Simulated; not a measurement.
Reactions of BFH3In (`[BH2][InH][F]`).

Gas-phase electronic energies from the program, PBE0-D4/def2-TZVP geometries. CCSD(T)/CBS is the MP2 limit (def2-TZVPP, def2-QZVPP) plus CCSD(T) − MP2 in def2-TZVPP, frozen cores. This one scheme is used for every species. Functionals use def2-TZVPP. B3LYP here is the variant with VWN-RPA as its local correlation; programs differ in this. Elements past krypton have def2 core potentials. For In, Se outer-core shells are correlated without core-valence functions, which leaves a few kJ/mol of doubt a bond. Scalar relativity is left out up to krypton. One conformer a species, not always the lowest.

| reaction | CCSD(T)/CBS(def2) (kJ/mol) |
| --- | --- |
| `[BH2][InH][F]` + `C[SiH](S)[SeH]` → `B[SiH](C)S` + `[F][InH][SeH]` | -29 |
| `[BH2][InH][F]` + `C=CCC` → `BC(=C)CC` + `[F][InH2]` | ? |
| `[BH2][InH][F]` + `[SiH3][SiH2]Cl` → `[F][InH][SiH3]` + `B[SiH2]Cl` | -20 |
| `[BH2][InH][F]` + `F[SiH2][SeH]` → `B[Se][SiH2]F` + `[F][InH2]` | -93 |
| `[BH2][InH][F]` + `C1=C[SiH2]O1` → `BC1=C[SiH2]O1` + `[F][InH2]` | ? |
| `[BH2][InH][F]` + CH₃SH → `[F][InH2]` + `BSC` | -113 |
| `[BH2][InH][F]` + H–F → `[F][InH][F]` + BH₃ | ? |
| `[BH2][InH][F]` + `CCO[SiH](C)F` → `BO[SiH](C)F` + `C[CH2][InH][F]` | -208 |
| `[BH2][InH][F]` + `N#COBO` → `N#C[O][InH][F]` + `BBO` | 79 |
| `[BH2][InH][F]` + `C[SiH](S)Cl` → `BS[SiH](C)Cl` + `[F][InH2]` | -99 |

(1) Fill in the missing values. (An estimate is asked.)

Largest T1 diagnostic: 0.017, for `N#C[O][InH][F]`.

Answers

(1) The calculation gave: `[BH2][InH][F]` + `C=CCC` → `BC(=C)CC` + `[F][InH2]`: -27.9 kJ/mol; `[BH2][InH][F]` + `C1=C[SiH2]O1` → `BC1=C[SiH2]O1` + `[F][InH2]`: -27.9 kJ/mol; `[BH2][InH][F]` + H–F → `[F][InH][F]` + BH₃: -57.9 kJ/mol.

Wall times of runs on species here (2 to 15 atoms): PBE0-D4/def2-TZVPP single point (27 runs), 0.15 to 8.5 s each on 2 to 4 threads, plus one NVIDIA H100 GPU for one of the runs; PBE0-D4/def2-TZVP vibrational analysis (22 runs), 1.2 s to 5.8 min each on 2 to 4 threads. They ran on various AMD EPYC, Arm Neoverse and Intel Xeon processors (where recorded). Some hosts and some GPUs were shared, so the times are rough. The program was a development build.
